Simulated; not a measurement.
Neutral copernicium, configuration [Rn] 5f14 6d10 7s2 (a chosen configuration; the ground configuration is not known).

Method: scalar-relativistic Kohn-Sham, PBEsol, spin-polarised, spherical densities, finite nucleus; Fermi nuclear charge, rms radius 6.07 fm (estimated from 0.836 A^(1/3) + 0.57 fm); computed with a radial shooting solver on a logarithmic mesh with Libxc functionals.

Energy parts (eV):
part                       energy
total                 -1276178.27
kinetic                1688368.10
electron-nucleus      -3401200.24
Hartree                 454952.82
exchange-correlation    -18298.94

Orbitals (lengths in bohr, moments of r in powers of bohr; <r^-3> diverges for s and p1/2; r(max) is where P^2 peaks):
[
 {"orbital": "1s", "occ.": "2", "eigenvalue (eV)": "-192087.0", "r(max)": "0.005273", "<r^-3>": "-", "<r^2>": "0.0001407", "<r^4>": "6.229e-08"},
 {"orbital": "2s", "occ.": "2", "eigenvalue (eV)": "-39096.95", "r(max)": "0.03431", "<r^-3>": "-", "<r^2>": "0.002045", "<r^4>": "7.579e-06"},
 {"orbital": "2p", "occ.": "6", "eigenvalue (eV)": "-29384.17", "r(max)": "0.03185", "<r^-3>": "116100", "<r^2>": "0.002131", "<r^4>": "9.216e-06"},
 {"orbital": "3s", "occ.": "2", "eigenvalue (eV)": "-10470.96", "r(max)": "0.09937", "<r^-3>": "-", "<r^2>": "0.01332", "<r^4>": "0.0002702"},
 {"orbital": "3p", "occ.": "6", "eigenvalue (eV)": "-7879.901", "r(max)": "0.1080", "<r^-3>": "30550", "<r^2>": "0.01601", "<r^4>": "0.0004017"},
 {"orbital": "3d", "occ.": "10", "eigenvalue (eV)": "-6304.272", "r(max)": "0.08951", "<r^-3>": "2681", "<r^2>": "0.01369", "<r^4>": "0.0003246"},
 {"orbital": "4s", "occ.": "2", "eigenvalue (eV)": "-2983.538", "r(max)": "0.2203", "<r^-3>": "-", "<r^2>": "0.05951", "<r^4>": "0.005044"},
 {"orbital": "4p", "occ.": "6", "eigenvalue (eV)": "-2145.186", "r(max)": "0.2468", "<r^-3>": "8866", "<r^2>": "0.07546", "<r^4>": "0.008216"},
 {"orbital": "4d", "occ.": "10", "eigenvalue (eV)": "-1545.908", "r(max)": "0.2496", "<r^-3>": "733.7", "<r^2>": "0.08143", "<r^4>": "0.01001"},
 {"orbital": "4f", "occ.": "14", "eigenvalue (eV)": "-989.3023", "r(max)": "0.2102", "<r^-3>": "172.2", "<r^2>": "0.07362", "<r^4>": "0.009100"},
 {"orbital": "5s", "occ.": "2", "eigenvalue (eV)": "-768.7961", "r(max)": "0.4390", "<r^-3>": "-", "<r^2>": "0.2295", "<r^4>": "0.07294"},
 {"orbital": "5p", "occ.": "6", "eigenvalue (eV)": "-489.6719", "r(max)": "0.5033", "<r^-3>": "2534", "<r^2>": "0.3087", "<r^4>": "0.1339"},
 {"orbital": "5d", "occ.": "10", "eigenvalue (eV)": "-271.6939", "r(max)": "0.5538", "<r^-3>": "184.9", "<r^2>": "0.3969", "<r^4>": "0.2304"},
 {"orbital": "6s", "occ.": "2", "eigenvalue (eV)": "-135.7464", "r(max)": "0.8713", "<r^-3>": "-", "<r^2>": "0.9572", "<r^4>": "1.284"},
 {"orbital": "5f", "occ.": "14", "eigenvalue (eV)": "-72.5229", "r(max)": "0.6128", "<r^-3>": "31.41", "<r^2>": "0.5856", "<r^4>": "0.5750"},
 {"orbital": "6p", "occ.": "6", "eigenvalue (eV)": "-61.2093", "r(max)": "1.060", "<r^-3>": "501.3", "<r^2>": "1.524", "<r^4>": "3.390"},
 {"orbital": "7s", "occ.": "2", "eigenvalue (eV)": "-9.3184", "r(max)": "2.070", "<r^-3>": "-", "<r^2>": "6.839", "<r^4>": "74.82"},
 {"orbital": "6d", "occ.": "10", "eigenvalue (eV)": "-8.1249", "r(max)": "1.392", "<r^-3>": "19.45", "<r^2>": "3.605", "<r^4>": "24.18"}
]

The highest occupied level is 6d at -8.125 eV. Summed over all electrons, <r^2> = 77.96 bohr^2, which gives a Langevin (diamagnetic) susceptibility term of -61.7 x 10^-6 cm^3/mol. The electron density at the nucleus is 4.048e+07 e/bohr^3 (large components only). The density falls to 0.001 e/bohr^3 at r = 4.28 bohr.

Cost: the run behind this took 0.54 s on one thread (processor not recorded).
